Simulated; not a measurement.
Po III, configuration [Hg] 6p1 7s1 (not the ground configuration).

Method: scalar-relativistic Kohn-Sham, r2SCAN, spin-polarised, spherical densities, finite nucleus; open shells are filled with parallel spins first (spin-orbit coupling, left out, can overturn this in heavy ions); meta-GGA in the generalised Kohn-Sham scheme; Fermi nuclear charge, rms radius 5.5628 fm; computed with a radial shooting solver on a logarithmic mesh with Libxc functionals.

Energy parts (Ry):
total: -44373.4148
kinetic: 50476.5190
electron-nucleus: -110886.2341
Hartree: 16841.5936
exchange-correlation: -805.2933

Orbitals (lengths in bohr, moments of r in powers of bohr; <r^-3> diverges for s and p1/2; r(90%) holds 90 % of the orbital's charge):
[
 {"orbital": "1s up", "occ.": "1", "eigenvalue (Ry)": "-6860.803", "<r^2>": "0.0003357", "r(90%)": "0.0285", "<r^-3>": "-", "<1/r>": "105.2"},
 {"orbital": "1s down", "occ.": "1", "eigenvalue (Ry)": "-6860.800", "<r^2>": "0.0003357", "r(90%)": "0.0285", "<r^-3>": "-", "<1/r>": "105.2"},
 {"orbital": "2s up", "occ.": "1", "eigenvalue (Ry)": "-1241.970", "<r^2>": "0.005074", "r(90%)": "0.102", "<r^-3>": "-", "<1/r>": "24.75"},
 {"orbital": "2s down", "occ.": "1", "eigenvalue (Ry)": "-1241.970", "<r^2>": "0.005074", "r(90%)": "0.102", "<r^-3>": "-", "<1/r>": "24.75"},
 {"orbital": "2p up", "occ.": "3", "eigenvalue (Ry)": "-1059.764", "<r^2>": "0.004360", "r(90%)": "0.0975", "<r^-3>": "32580", "<1/r>": "21.54"},
 {"orbital": "2p down", "occ.": "3", "eigenvalue (Ry)": "-1059.762", "<r^2>": "0.004360", "r(90%)": "0.0975", "<r^-3>": "32580", "<1/r>": "21.54"},
 {"orbital": "3s up", "occ.": "1", "eigenvalue (Ry)": "-303.6060", "<r^2>": "0.03253", "r(90%)": "0.247", "<r^-3>": "-", "<1/r>": "9.177"},
 {"orbital": "3s down", "occ.": "1", "eigenvalue (Ry)": "-303.6049", "<r^2>": "0.03253", "r(90%)": "0.247", "<r^-3>": "-", "<1/r>": "9.177"},
 {"orbital": "3p up", "occ.": "3", "eigenvalue (Ry)": "-251.5170", "<r^2>": "0.03392", "r(90%)": "0.256", "<r^-3>": "7648", "<1/r>": "8.250"},
 {"orbital": "3p down", "occ.": "3", "eigenvalue (Ry)": "-251.5156", "<r^2>": "0.03392", "r(90%)": "0.256", "<r^-3>": "7648", "<1/r>": "8.250"},
 {"orbital": "3d up", "occ.": "5", "eigenvalue (Ry)": "-199.8213", "<r^2>": "0.02816", "r(90%)": "0.240", "<r^-3>": "910.8", "<1/r>": "7.716"},
 {"orbital": "3d down", "occ.": "5", "eigenvalue (Ry)": "-199.8199", "<r^2>": "0.02816", "r(90%)": "0.240", "<r^-3>": "910.8", "<1/r>": "7.716"},
 {"orbital": "4s up", "occ.": "1", "eigenvalue (Ry)": "-72.42940", "<r^2>": "0.1544", "r(90%)": "0.529", "<r^-3>": "-", "<1/r>": "3.956"},
 {"orbital": "4s down", "occ.": "1", "eigenvalue (Ry)": "-72.42640", "<r^2>": "0.1544", "r(90%)": "0.529", "<r^-3>": "-", "<1/r>": "3.956"},
 {"orbital": "4p up", "occ.": "3", "eigenvalue (Ry)": "-55.29533", "<r^2>": "0.1772", "r(90%)": "0.571", "<r^-3>": "1903", "<1/r>": "3.548"},
 {"orbital": "4p down", "occ.": "3", "eigenvalue (Ry)": "-55.29221", "<r^2>": "0.1772", "r(90%)": "0.571", "<r^-3>": "1903", "<1/r>": "3.548"},
 {"orbital": "4d up", "occ.": "5", "eigenvalue (Ry)": "-35.83942", "<r^2>": "0.1977", "r(90%)": "0.615", "<r^-3>": "202.2", "<1/r>": "3.193"},
 {"orbital": "4d down", "occ.": "5", "eigenvalue (Ry)": "-35.83583", "<r^2>": "0.1977", "r(90%)": "0.615", "<r^-3>": "202.2", "<1/r>": "3.193"},
 {"orbital": "4f up", "occ.": "7", "eigenvalue (Ry)": "-14.52209", "<r^2>": "0.2191", "r(90%)": "0.676", "<r^-3>": "42.04", "<1/r>": "2.813"},
 {"orbital": "4f down", "occ.": "7", "eigenvalue (Ry)": "-14.51808", "<r^2>": "0.2190", "r(90%)": "0.676", "<r^-3>": "42.05", "<1/r>": "2.813"},
 {"orbital": "5s up", "occ.": "1", "eigenvalue (Ry)": "-14.51357", "<r^2>": "0.7378", "r(90%)": "1.15", "<r^-3>": "-", "<1/r>": "1.685"},
 {"orbital": "5s down", "occ.": "1", "eigenvalue (Ry)": "-14.50522", "<r^2>": "0.7381", "r(90%)": "1.15", "<r^-3>": "-", "<1/r>": "1.684"},
 {"orbital": "5p up", "occ.": "3", "eigenvalue (Ry)": "-9.64226", "<r^2>": "0.9568", "r(90%)": "1.32", "<r^-3>": "371.2", "<1/r>": "1.450"},
 {"orbital": "5p down", "occ.": "3", "eigenvalue (Ry)": "-9.63575", "<r^2>": "0.9559", "r(90%)": "1.32", "<r^-3>": "371.0", "<1/r>": "1.450"},
 {"orbital": "5d up", "occ.": "5", "eigenvalue (Ry)": "-4.14716", "<r^2>": "1.561", "r(90%)": "1.74", "<r^-3>": "27.73", "<1/r>": "1.124"},
 {"orbital": "5d down", "occ.": "5", "eigenvalue (Ry)": "-4.12976", "<r^2>": "1.543", "r(90%)": "1.72", "<r^-3>": "27.95", "<1/r>": "1.128"},
 {"orbital": "6s up", "occ.": "1", "eigenvalue (Ry)": "-2.78852", "<r^2>": "4.236", "r(90%)": "2.78", "<r^-3>": "-", "<1/r>": "0.6635"},
 {"orbital": "6s down", "occ.": "1", "eigenvalue (Ry)": "-2.70571", "<r^2>": "4.161", "r(90%)": "2.76", "<r^-3>": "-", "<1/r>": "0.6706"},
 {"orbital": "6p up", "occ.": "1", "eigenvalue (Ry)": "-1.77766", "<r^2>": "6.654", "r(90%)": "3.54", "<r^-3>": "48.10", "<1/r>": "0.5244"},
 {"orbital": "6p down", "occ.": "0", "eigenvalue (Ry)": "-1.66250", "<r^2>": "6.254", "r(90%)": "3.41", "<r^-3>": "51.24", "<1/r>": "0.5383"},
 {"orbital": "7s up", "occ.": "1", "eigenvalue (Ry)": "-0.93328", "<r^2>": "21.19", "r(90%)": "6.11", "<r^-3>": "-", "<1/r>": "0.2882"}
]

The highest occupied level is 7s up at -12.698 eV. The configuration is held as typed, so some empty levels lie below it. Spin moment in Bohr magnetons: 2. The density falls to 0.001 e/bohr^3 at r = 4.89 bohr. The electron density at the nucleus is 3.487e+06 e/bohr^3 (large components only). The spin density at the nucleus is 77.94 e/bohr^3 (1s -0.37, 2s 0.54, 3s 0.58, 4s 0.44, 5s 2.39, 6s -14.00, 7s 88.35).

Cost: the run behind this took 0.39 s (wall time) on one thread (processor not recorded).
